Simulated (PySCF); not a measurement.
Compound: C5H5N2O2 (doublet state).
Geometry (GFN2-xTB, Å), atoms numbered from 1 in this order:
```xyz
14
C5H5N2O2 angstrom
C     -2.262    0.695   -0.364
C     -1.008   -0.060   -0.244
C     -0.806   -1.495   -0.380
N      0.458   -1.770   -0.191
C      1.016   -0.545    0.065
O      2.322   -0.483    0.305
C      2.937    0.649    0.718
O      2.442    1.695    0.974
N      0.167    0.487    0.033
H     -2.050    1.717   -0.669
H     -2.940    0.211   -1.064
H     -2.755    0.736    0.610
H     -1.533   -2.250   -0.604
H      4.011    0.412    0.789
```

The hyperfine couplings belong to this conformer and change with its torsions.

As a line formula: `CC1=CN=C(OC=O)[N]1` [radical].

Computed with UKS B3LYP, pcH-1 on C H N O, non-relativistic, mean-field spin-orbit, GIAO in PySCF 2.14.0. One conformer (not necessarily the lowest) at the GFN2-xTB geometry, without solvent, vibrations or thermal averaging. The geometry wasn't refined by DFT: couplings that depend on bond lengths, twists or pyramidal angles can differ widely from those at the functional's own minimum. The SCF solution wasn't tested for stability.

Task: Match the computed a_iso(13C) values +40.4, +27.7, -14.7, +13.5 MHz with the sites C1; C2; C3; C5.

Result: 
```tsv
site	a_iso (MHz)	ρ(0) (bohr⁻³)	position	distance from C2 (Å)	spin population	largest |T| (MHz)
C1	-14.7	-0.0131	1 bond from C2	1.47	-0.03	2.0
C2	+27.7	+0.0247	largest spin population	0.00	+0.38	65.7
C3	+13.5	+0.0121	a main spin site	1.46	+0.28	49.5
C5	+40.4	+0.0359	a main spin site	2.10	+0.37	72.2
```

Task: The isotropic 14N couplings are -5.5, -2.2 MHz. Assign them to N4; N9.

Result: 
```tsv
site	a_iso (MHz)	ρ(0) (bohr⁻³)	position	distance from C2 (Å)	spin population	largest |T| (MHz)
N4	-2.2	-0.0067	1 bond from C3	2.25	-0.01	2.1
N9	-5.5	-0.0171	1 bond from C2	1.33	-0.10	5.8
```

Task: The isotropic 17O couplings are -8.0, -2.1 MHz. Assign them to O6; O8.

Result: 
```tsv
site	a_iso (MHz)	ρ(0) (bohr⁻³)	position	distance from C2 (Å)	spin population	largest |T| (MHz)
O6	-8.0	+0.0132	1 bond from C5	3.40	+0.05	25.6
O8	-2.1	+0.0035	3 bonds from C5	4.06	+0.04	10.7
```

ρ(0) is the spin density at the nucleus and T the dipolar tensor; entries for several nuclei are means. Largest spin populations (Mulliken): C2 (+0.38), C5 (+0.37), C3 (+0.28) and N9 (-0.10). Three atoms exceed +0.15. Main spin sites, with 60 % or more of the largest population: C2, C3, C5; positions count bonds from the nearest.

β density exceeds α density at some nuclei, such as N9 (-0.0171), C1 (-0.0131) and N4 (-0.0067), spin density in bohr⁻³. In a single determinant that takes different orbitals for the two spins, that is spin polarisation.

Class means assume fast exchange of nuclei equivalent by connectivity; if that motion is slow, each nucleus keeps its own coupling. The three 1H nuclei of mean +39.8 MHz run from 17.7 to 80.9 MHz in the frozen geometry.

Time: 76 s wall (with the writing of density and orbital grids); peak memory 1.1 GiB. Hardware: Arm Neoverse V1, one thread, shared host with 32 logical CPUs at a one-minute load of 13.
